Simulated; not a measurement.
Geometry optimisation, RKS B3LYP-D4/6-31G.

Input file:

```yaml
crystal:
  periodic: [false, false, false]
  atoms:
    - { symbol: C, position_ang: [1.2343, -2.2994, -0.0599] }
    - { symbol: "N", position_ang: [1.7516, -1.1689, 0.3003] }
    - { symbol: Si, position_ang: [0.7871, 0.2993, 0.6743] }
    - { symbol: "N", position_ang: [0.0366, 0.8855, -0.7922] }
    - { symbol: B, position_ang: [-1.5111, 0.3296, -0.7196] }
    - { symbol: C, position_ang: [-1.0681, 1.83, -0.4759] }
    - { symbol: H, position_ang: [1.8175, -3.1228, -0.2952] }
    - { symbol: H, position_ang: [0.144, -2.3086, -0.1702] }
    - { symbol: H, position_ang: [-0.118, 0.0184, 1.8239] }
    - { symbol: H, position_ang: [1.7446, 1.3493, 1.1671] }
    - { symbol: H, position_ang: [-2.3203, -0.5339, -0.6969] }
    - { symbol: H, position_ang: [-1.1158, 2.1731, 0.5964] }
    - { symbol: H, position_ang: [-1.3621, 2.5137, -1.3372] }
basis:
  gaussian: { orbitals: "6-31G" }
hamiltonian:
  xc: b3lyp
  dispersion: d4
relax:
  f_tol: 0.015
  max_steps: 40
```

Launched with:

```bash
$ dft run input.yaml --threads 1 --pin off --max-ram 2048MiB --backend cpu --events-out ev --progress --plain --runs-dir out
```

Where does it end, and by what steps?

It did not converge within its limit. Limits of this set-up: no polarisation functions. After 39 steps the energy has fallen by 2.192 eV; H13 moved furthest, 1.48 Å.

| step | energy less start (eV) | largest force component (eV/Å) | accepted |
| --- | --- | --- | --- |
| 0 | 0.0000 | 3.564 | yes |
| 2 | -1.2385 | 2.557 | yes |
| 4 | -1.8390 | 1.604 | yes |
| 6 | -2.0732 | 0.481 | yes |
| 8 | -2.0032 | 1.505 | no |
| 10 | -2.1284 | 0.546 | yes |
| 12 | -2.1456 | 0.204 | no |
| 14 | -2.1483 | 0.170 | yes |
| 16 | -2.1493 | 0.047 | yes |
| 18 | -2.1498 | 0.019 | yes |
| 20 | -2.1505 | 0.047 | yes |
| 22 | -2.1523 | 0.181 | yes |
| 24 | -2.1561 | 0.076 | yes |
| 26 | -2.1574 | 0.022 | yes |
| 28 | -2.1613 | 0.024 | yes |
| 30 | -2.1475 | 0.472 | no |
| 32 | -2.1695 | 0.160 | yes |
| 34 | -2.1748 | 0.239 | yes |
| 36 | -2.1795 | 0.203 | yes |
| 38 | -2.1851 | 0.265 | yes |
| 39 | -2.1921 | 0.084 | yes |

```xyz
13
Properties=species:S:1:pos:R:3
C 1.421 -1.940 -0.449
N 1.682 -1.230 0.579
Si 0.720 0.152 1.240
N -0.690 0.591 0.254
B -1.975 0.477 -0.231
C -1.050 1.560 -0.885
H 2.089 -2.759 -0.730
H 0.548 -1.800 -1.104
H 0.256 -0.276 2.594
H 1.647 1.321 1.290
H -2.978 -0.131 -0.111
H -1.113 2.610 -0.602
H -0.536 1.390 -1.831
```

Time of the run: 3.4 min on 1 thread of Arm Neoverse V1 (shared host), peak memory 0.18 GiB.
